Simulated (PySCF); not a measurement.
Geometry:
| atom | x (Å) | y (Å) | z (Å) |
| --- | --- | --- | --- |
| B1 | 0.266 | -0.297 | -1.525 |
| O2 | 0.175 | -0.309 | 0.165 |
| C3 | -1.135 | -0.504 | 0.687 |
| C4 | 0.920 | 0.719 | 0.811 |
| H5 | -1.579 | -1.324 | 0.114 |
| H6 | -1.734 | 0.412 | 0.566 |
| H7 | -1.058 | -0.777 | 1.749 |
| H8 | 0.409 | 1.688 | 0.699 |
| H9 | 1.033 | 0.462 | 1.873 |
| H10 | 1.898 | 0.749 | 0.320 |
| F11 | 1.601 | -0.259 | -1.738 |
| F12 | -0.405 | 0.838 | -1.849 |
| F13 | -0.360 | -1.450 | -1.851 |

One averaged value for each set of equivalent atoms, no relativistic terms, one conformer, no solvent. Structure optimised with PBE0-D3(BJ)/def2-SVP; NMR shieldings at B3LYP/pcSseg-1/GIAO; PySCF 2.14.

Chemical shifts δ = σref − σ; TMS for 13C and 1H; BF3·OEt2 for 11B; H2O for 17O; 19F against CFCl3, all at this level.

| atoms | nucleus | count | δ (ppm) |
| --- | --- | --- | --- |
| B1 | 11B | 1 | ? |
| C3/C4 | 13C | 2 | ? |
| H5/H6/H7/H8/H9/H10 | 1H | 6 | 3.56 |
| O2 | 17O | 1 | 45.7 |
| F11/F12/F13 | 19F | 3 | -169.4 |

Complete the table.

## Answers


- C3/C4: 61.0 ppm, carbon bonded to O, 3 H
- B1: 0.2 ppm, boron bonded to 3 F, O

Shifts are as computed. Against solution values, carbons near 30 ppm lie about +2 ppm off and those near 130 ppm about +6 ppm. Of 1309 compounds with measured shifts, 239 miss one by over three times the rms of a fit or turn the order of signals round; such compounds aren't used in these exercises. Unscaled 19F shifts against computed CFCl3 carry errors that often reach 10 to 50 ppm. Experimental scales use liquid or dissolved standards, which lie at an offset from isolated H2O (liquid H2O: subtract about 36 ppm).

Timing: the B3LYP/pcSseg-1 NMR shielding run behind this (13 atoms in its input) took 38 s of wall time on one thread of Intel Xeon at 2.5 GHz, with a peak memory of 0.75 GiB. The host was shared, so the time is rough.
